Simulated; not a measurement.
Consider the substitution at a C–C bond: `CCCCC(C)(C)C` + `CCCCN` → `CCCCNCCCC` + `CC(C)C`.

Calculated with an electronic-structure code (gas phase, PBE0-D4/def2-TZVP geometries, no zero-point term in ΔE). CBS: MP2 limit from def2 TZ/QZ plus the TZ coupled-cluster correction, frozen cores. Functionals use def2-TZVPP. Each species was taken in one conformer, which may not be the lowest.

`CCCCC(C)(C)C`:

Z-matrix (Å, degrees):
```
C
C 1 1.519
H 1 1.094 2 111.1
H 1 1.093 2 111.7 3 120.2
H 1 1.094 2 111.1 3 -119.6
C 2 1.521 1 113.0 3 59.8
H 2 1.096 1 109.7 3 -178.1
H 2 1.096 1 109.7 3 -62.2
C 6 1.520 2 112.5 1 -180.0
H 6 1.096 2 108.8 1 57.7
H 6 1.096 2 108.8 1 -57.6
C 9 1.535 6 117.0 2 179.9
H 9 1.098 6 108.7 2 -57.4
H 9 1.098 6 108.7 2 57.3
C 12 1.527 9 110.8 6 -61.0
C 12 1.527 9 110.8 6 60.8
C 12 1.527 9 107.9 6 179.9
H 15 1.094 12 110.6 9 -175.6
H 15 1.092 12 111.8 9 64.7
H 15 1.094 12 111.0 9 -56.0
H 16 1.092 12 111.8 9 -64.8
H 16 1.094 12 110.6 9 175.5
H 16 1.094 12 111.0 9 55.9
H 17 1.094 12 111.0 9 -60.0
H 17 1.094 12 111.0 9 179.9
H 17 1.094 12 111.0 9 59.9
```

`CCCCN`:

```xyz
16

C     0.006   -1.189   -1.498
C    -0.449    0.215   -1.134
C     0.449    0.905   -0.115
C     0.531    0.210    1.235
N    -0.788    0.074    1.834
H    -0.057   -1.864   -0.642
H     1.042   -1.192   -1.853
H    -0.617   -1.611   -2.290
H    -1.468    0.173   -0.740
H    -0.485    0.831   -2.038
H     0.093    1.932    0.040
H     1.465    0.995   -0.518
H     0.943   -0.795    1.105
H     1.248    0.759    1.866
H    -0.737   -0.430    2.709
H    -1.177    0.987    2.041
```

`CCCCNCCCC`:

Cartesian coordinates in Å:
```
C -3.598 2.579 1.389
C -2.431 1.734 1.868
C -1.765 0.948 0.751
C -0.602 0.094 1.247
N 0.074 -0.724 0.263
C 0.746 0.003 -0.795
C 1.580 -0.928 -1.659
C 2.733 -1.586 -0.920
C 3.509 -2.560 -1.787
H -4.373 1.957 0.933
H -4.058 3.134 2.210
H -3.276 3.305 0.637
H -2.774 1.039 2.643
H -1.685 2.377 2.349
H -2.506 0.298 0.268
H -1.416 1.643 -0.021
H -0.963 -0.567 2.044
H 0.149 0.744 1.712
H -0.573 -1.392 -0.139
H 1.403 0.742 -0.319
H 0.058 0.572 -1.441
H 0.926 -1.703 -2.082
H 1.964 -0.362 -2.516
H 3.407 -0.805 -0.548
H 2.340 -2.095 -0.035
H 2.866 -3.371 -2.142
H 3.926 -2.064 -2.669
H 4.339 -3.013 -1.240
```

`CC(C)C`:

```xyz
14

C     0.230    1.276   -0.647
C     0.143   -0.207   -0.317
C    -1.300   -0.632   -0.095
C     1.003   -0.546    0.892
H     1.261    1.583   -0.837
H    -0.363    1.523   -1.532
H    -0.149    1.879    0.185
H     0.533   -0.768   -1.176
H    -1.734   -0.096    0.756
H    -1.373   -1.702    0.115
H    -1.918   -0.419   -0.971
H     0.969   -1.615    1.119
H     0.650   -0.008    1.779
H     2.048   -0.269    0.730
```

```json
{"level": "PBE-D4", "ΔE (kJ/mol)": "20.6"}
{"level": "r2SCAN-D4", "ΔE (kJ/mol)": "23.0"}
{"level": "SCS-MP2/def2-TZVPP", "ΔE (kJ/mol)": "28.1"}
{"level": "CCSD/def2-TZVPP", "ΔE (kJ/mol)": "26.1"}
{"level": "CCSD(T)/def2-TZVPP", "ΔE (kJ/mol)": "28.7"}
{"level": "HF/def2-QZVPP", "ΔE (kJ/mol)": "7.0"}
{"level": "MP2/def2-QZVPP", "ΔE (kJ/mol)": "34.4"}
{"level": "MP2/CBS(def2)", "ΔE (kJ/mol)": "34.8"}
```

(1) What does CCSD(T)/CBS give? (An estimate is asked.)

Largest T1 diagnostic among the species: 0.009.

Results:

(1) The program gave: +29.4 kJ/mol. The listed levels differ from it by -8.8, -6.4, -1.3, -3.3, -0.7, -22.4, 5.0, 5.4 kJ/mol.

The D4 term adds +10.4 kJ/mol with B3LYP and +5.8 kJ/mol with PBE0; it sums over pairs of atoms, weighted by their polarisabilities, and B3LYP, whose exchange is more repulsive, gets the larger term. In def2-TZVPP, CCSD(T) changes the Hartree–Fock value by +21.6 kJ/mol (the triples alone add +2.6 kJ/mol) and MP2 changes it by +27.0 kJ/mol.

B3LYP here is the variant with VWN-RPA as its local correlation; programs differ in this.

CCSD(T)/CBS has its own doubt, a few kJ/mol and more with outer-core shells, so smaller differences from it don't rank the levels.

Wall-clock times of runs on species here (14 to 28 atoms): PBE0-D4/def2-TZVPP single point (4 runs), 1.4 to 4.5 s each on 4 to 6 threads, plus one NVIDIA H100 GPU for 2 of the runs; PBE-D4/def2-TZVPP single point (4 runs), 1.5 to 4.8 s each on 4 to 6 threads, plus one NVIDIA H100 GPU for 2 of the runs; r2SCAN-D4/def2-TZVPP single point (4 runs), 2.1 to 4.8 s each on 4 to 6 threads, plus one NVIDIA H100 GPU for 2 of the runs; MP2/def2-QZVPP single point (4 runs), 6 to 24 s each on 4 to 6 threads, plus one NVIDIA H100 GPU for 2 of the runs; CCSD(T)/def2-TZVPP single point (4 runs), 29 s to 2.9 min each on 4 to 6 threads, plus one NVIDIA H100 GPU for 2 of the runs; PBE0-D4/def2-TZVP vibrational analysis, 83 s on 4 threads. They ran on AMD EPYC 7R13 or Intel Xeon 6975P-C (where recorded). Some hosts and some GPUs were shared, so the times are rough. The program was a development build.
